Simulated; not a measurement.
Reactions of C2H4BF3O (`BOCC(F)(F)F`).

Calculated with an electronic-structure code (gas phase, PBE0-D4/def2-TZVP geometries, no zero-point term in ΔE). CCSD(T)/CBS adds triple-zeta CCSD(T) − MP2 to the extrapolated MP2 energy (def2 sets, frozen cores). This one scheme is used for every species, atoms too. For atomizations the MP2-based limit and the directly extrapolated one differ by several kJ/mol either way, and by 10 to 25 for some Ge, Se and Sn compounds, so smaller differences from it don't rank the levels. Functionals use def2-TZVPP. No spin–orbit coupling; open shells (•) take unrestricted orbitals. Spin–orbit coupling would lower the free atoms: a little for B, C, F, O. def2 core potentials past Kr. Bonds to Ga, In are less sure, by a few kJ/mol each and by 10 to 20 or more in all where they break to atoms, as the def2 sets lack core-valence functions. Scalar relativity is left out up to krypton. One conformer a species, not always the lowest. Close contacts that the SMILES don't draw, and that count in the energies: F···In 2.52 Å in `[F][In]([F])[O]CC(F)(F)F`.

```
                                                              reaction  PBE-D4 (kJ/mol)
`BOCC(F)(F)F` + `[OH][In]([F])[F]` → `[F][In]([F])[O]CC(F)(F)F` + `BO`               -6
                             `BOCC(F)(F)F` + H₂O → `OCC(F)(F)F` + `BO`               -4
   `BOCC(F)(F)F` + `F[SiH2][GaH2]` → `B[SiH2]F` + `FC(F)(F)C[O][GaH2]`              103
               `BOCC(F)(F)F` + `CC1C=N1` → `BC1(C)C=N1` + `OCC(F)(F)F`              117
         `BOCC(F)(F)F` + `FC([SiH3])S` → `BSC(F)[SiH3]` + `OCC(F)(F)F`               38
                   `BOCC(F)(F)F` + `C[SiH3]` → `BOC[SiH2]C` + `FC(F)F`              -11
                          `BOCC(F)(F)F` → B• + 2 C• + 3 F• + 4 H• + O•             4582
                   `BOCC(F)(F)F` + `OC(O)O` → `BOC(O)O` + `OCC(F)(F)F`                2
       `BOCC(F)(F)F` + `N=C([SiH3])S` → `BSC(=N)[SiH3]` + `OCC(F)(F)F`               37
                            `BOCC(F)(F)F` → `[CH2]C(F)(F)F`• + `B[O]`•              321
```

**Question.** Give the CCSD(T)/CBS values in the same order. (An estimate is asked.)

**Answer.** The calculation gave: -12, 2, 95, 123, 46, -5, 4421, 3, 43, 362 kJ/mol.

Largest T1 diagnostic: 0.040, for `B[O]`•, so its coupled-cluster energy is less sure.

Wall times of runs on species here (3 to 14 atoms): PBE-D4/def2-TZVPP single point (22 runs), 0.25 to 4.1 s each on 2 to 4 threads, plus one NVIDIA H100 GPU for one of the runs; PBE0-D4/def2-TZVPP single point (22 runs), 0.2 to 4.5 s each on 2 to 4 threads, plus one NVIDIA H100 GPU for one of the runs; CCSD(T)/def2-TZVPP single point (22 runs), 0.3 s to 8.7 min each on 2 to 4 threads, plus one NVIDIA H100 GPU for 2 of the runs; PBE0-D4/def2-TZVP vibrational analysis (20 runs), 0.8 s to 4.6 min each on 2 to 4 threads, plus one NVIDIA H100 GPU for one of the runs. They ran on various AMD EPYC, Arm Neoverse and Intel Xeon processors (where recorded). Some hosts and some GPUs were shared, so the times are rough. The program was a development build.
